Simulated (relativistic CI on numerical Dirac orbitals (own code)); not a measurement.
Sensitivity of the levels of Ra XIX to α and to the nuclear radius

These numbers are calculated, not measured: Dirac-Coulomb-Breit CI, separate exchange-only KLI orbitals for each configuration, derivatives by finite differences, unscaled Slater integrals, QED left out (own radial code, finite nucleus).

Configurations in the expansion (outside the closed core [Kr] 4d10 4f14 5s2): 5p⁶5d², 5p⁶5d5f, 5p⁵5d³, 5p⁶5d6s, 5p⁶5f², 5p⁶5d6p, 5p⁶6s². Double excitations out of closed p, d and f shells are left out; levels of such configurations are missing from the list, as are those of other unlisted configurations, and high levels can miss mixing partners.

With x = (α/α₀)² − 1 an excitation energy changes as ω = ω₀ + qx; K = 2q/ω₀ is the relative enhancement. Terms are leading LS components, so labels can repeat. The field-shift factor is F = δν/δ⟨r²⟩ for the transition from the lowest level.

Lowest level 5p⁶5d² ³F2.

| Level | ω₀ (cm⁻¹) | q (cm⁻¹) | K | F (GHz/fm²) |
| --- | --- | --- | --- | --- |
| 5p⁶5d² ³P0 | 33198 | 3952 | 0.238 | 0.96 |
| 5p⁶5d² ³F3 | 54597 | 58620 | 2.15 | 5.16 |
| 5p⁶5d² ³P2 | 71253 | 57740 | 1.62 | 5.79 |
| 5p⁶5d² ¹G4 | 76340 | 62940 | 1.65 | 5.96 |
| 5p⁶5d² ³P1 | 76436 | 58750 | 1.54 | 5.67 |
| 5p⁶5d² ³F4 | 124584 | 113800 | 1.83 | 10.6 |
| 5p⁶5d² ³P2 | 134179 | 117800 | 1.76 | 11.6 |
| 5p⁶5d² ¹S0 | 173180 | 113500 | 1.31 | 12.1 |
| 5p⁵5d³ ⁵F°2 | 677352 | 36100 | 0.107 | 23.7 |
| 5p⁵5d³ ⁵D°1 | 681933 | 40980 | 0.12 | 23.7 |
| 5p⁵5d³ ⁵D°0 | 690343 | 41810 | 0.121 | 24 |
| 5p⁵5d³ ⁵F°3 | 699587 | 43530 | 0.124 | 24.7 |
| 5p⁵5d³ ⁵D°3 | 718613 | 80870 | 0.225 | 28 |

At this charge energies of transitions that change n are usually good to better than 1 %, and those within a shell (Δn = 0) to a few per cent. Terms inside the open d or f shell come out 10 to 20 % too wide with unscaled integrals.
